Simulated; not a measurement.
Species: Th III. Configuration: [Rn] 5f1 6d1.

Method: Dirac Kohn-Sham, BLYP, spin-unpolarised, spherical densities, finite nucleus; open shells fill j = l - 1/2 first; Fermi nuclear charge, rms radius 5.7848 fm; computed with a radial shooting solver on a logarithmic mesh with Libxc functionals.

Energy parts (hartree):
| part | energy |
|---|---|
| total | -26522.7226 |
| kinetic | 32073.5757 |
| electron-nucleus | -68036.3503 |
| Hartree | 9900.5363 |
| exchange-correlation | -460.4843 |

Orbitals (lengths in bohr, moments of r in powers of bohr):
orbital  occ.  eigenvalue (hartree)      <r>
1s1/2       2             -4030.734  0.01411
2s1/2       2             -746.9398  0.05847
2p1/2       2             -720.4423  0.04745
2p3/2       4             -594.2644  0.05741
3s1/2       2             -187.3721   0.1521
3p1/2       2             -175.1791   0.1430
3p3/2       4             -146.2821   0.1610
3d3/2       4             -126.5538   0.1390
3d5/2       6             -120.6220   0.1443
4s1/2       2             -47.29896   0.3317
4p1/2       2             -41.81522   0.3303
4p3/2       4             -34.36772   0.3664
4d3/2       4             -25.51704   0.3643
4d5/2       6             -24.13930   0.3753
4f5/2       6             -12.52814   0.3677
4f7/2       8             -12.17699   0.3732
5s1/2       2             -10.63589   0.6986
5p1/2       2              -8.54429   0.7292
5p3/2       4              -6.83928   0.8089
5d3/2       4              -3.77238   0.9171
5d5/2       6              -3.52305   0.9461
6s1/2       2              -2.03128    1.554
6p1/2       2              -1.43979    1.742
6p3/2       4              -1.16339    1.970
6d3/2       1              -0.51144    2.851
5f5/2       1              -0.49812    1.653
6d5/2       0              -0.49025    2.956
5f7/2       0              -0.47636    1.703

The highest occupied level is 5f5/2 at -13.555 eV. The electron density at the nucleus is 5.218e+06 e/bohr^3. The density falls to 0.001 e/bohr^3 at r = 4.15 bohr. For comparison, the ionisation energy in NIST's Atomic Spectra Database is 18.32 eV (semi-empirical). In exact Kohn-Sham theory the highest level is minus the ionisation energy, but local and semilocal functionals leave it too shallow, through self-interaction and a potential that decays too fast; potentials with the right tail come closer.

Beside tabulated values, note that spin-unpolarised runs miss the spin-polarisation part of the exchange energy of open shells.

Run time: the calculation behind this took 0.17 s (wall time) on one thread (processor not recorded).
